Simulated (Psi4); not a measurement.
Here is a restricted Hartree–Fock job for Psi4 on methyl formate protonated at its ether oxygen, with one methyl C–H bond stretched to 1.8 times its length.
```
memory 2 GB

molecule mol {
1 1
C    -1.030430   -0.204726   -0.021120
O    -0.733129   -1.296800   -0.248742
O     0.040622    0.835398    0.073481
H    -1.987636    0.305599    0.104440
C     1.425502    0.376982    0.082886
H     2.054138    1.224220   -0.185970
H     1.702871   -0.019129    1.059730
H     1.598563   -1.029269   -1.274595
H    -0.121393    1.551254    0.724558
}

set {
  basis 6-31g*
  reference rhf
  stability_analysis check
  scf_type pk
}

energy('scf')
print_variables()
```

Q: What is the computed number of basis functions (HF/6-31G* (Psi4))?

A: 70

Q: Give the total energy at the level HF/6-31G*.

A: -227.898412 Ha

Q: What is the nuclear repulsion energy at this stretched geometry?

A: 126.7708 Eh
